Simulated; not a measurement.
Es-, configuration [Rn] 5f12 7s2.

All-electron calculation, scalar-relativistic Kohn-Sham, PBE, spin-polarised, spherical densities, point nucleus; open shells are filled with parallel spins first (spin-orbit coupling, left out, can overturn this in heavy ions); hard spherical wall at 3.5 bohr. Program: a radial shooting solver on a logarithmic mesh with Libxc functionals.

Energy parts (eV):
total: -920531.81
kinetic: 1124938.32
electron-nucleus: -2372363.45
Hartree: 341640.40
exchange-correlation: -14747.09

Orbitals (lengths in bohr, moments of r in powers of bohr):
orbital,occ.,eigenvalue (eV),<r^4>,<1/r>,<r^2>
1s down,1,-139347.3,1.300e-07,142.0,0.0002103
1s up,1,-139347.3,1.300e-07,142.0,0.0002103
2s up,1,-26790.59,0.00001715,33.45,0.003113
2s down,1,-26790.58,0.00001715,33.45,0.003113
2p up,3,-21572.12,0.00001707,26.56,0.002917
2p down,3,-21572.11,0.00001707,26.56,0.002917
3s up,1,-6896.793,0.0006040,12.21,0.01999
3s down,1,-6896.546,0.0006040,12.21,0.01999
3p up,3,-5474.434,0.0007704,10.31,0.02219
3p down,3,-5474.170,0.0007704,10.31,0.02219
3d up,5,-4389.435,0.0006016,9.473,0.01861
3d down,5,-4389.227,0.0006016,9.474,0.01861
4s up,1,-1808.331,0.01176,5.348,0.09082
4s down,1,-1808.173,0.01176,5.347,0.09082
4p up,3,-1345.856,0.01710,4.593,0.1086
4p down,3,-1345.728,0.01710,4.593,0.1086
4d up,5,-932.6018,0.02104,4.144,0.1175
4d down,5,-932.4579,0.02103,4.144,0.1175
4f up,7,-512.0078,0.02166,3.805,0.1117
4f down,7,-511.7738,0.02164,3.805,0.1117
5s up,1,-391.5943,0.1941,2.465,0.3729
5s down,1,-390.8554,0.1936,2.467,0.3725
5p up,3,-244.2996,0.3318,2.092,0.4828
5p down,3,-243.3479,0.3309,2.094,0.4821
5d up,5,-104.0383,0.6544,1.751,0.6577
5d down,5,-102.9256,0.6536,1.753,0.6570
6s up,1,-33.1786,5.180,1.019,1.892
6s down,1,-32.1840,5.253,1.015,1.904
6p up,3,-1.1298,12.25,0.7754,2.975
6p down,3,-0.4316,12.46,0.7708,3.001
5f up,7,21.2618,5.327,1.139,1.679
5f down,5,22.3080,5.535,1.132,1.710
6d up,0,26.4681,24.84,0.5900,4.468
6d down,0,26.8712,25.07,0.5872,4.492
7s up,1,29.9023,35.07,0.5936,5.345
7s down,1,30.2496,35.15,0.5941,5.350
7p up,0,48.2840,37.04,0.6388,5.315
7p down,0,48.7034,36.99,0.6403,5.305
6f up,0,55.4205,35.01,0.6493,5.220
6f down,0,55.7904,34.97,0.6547,5.205

The highest occupied level is 7s down at 30.250 eV. The configuration is held as typed, so some empty levels lie below it. The density falls to 0.001 e/bohr^3 at r = 3.34 bohr.

The calculation behind this took 0.49 s (wall time) on one thread (processor not recorded).
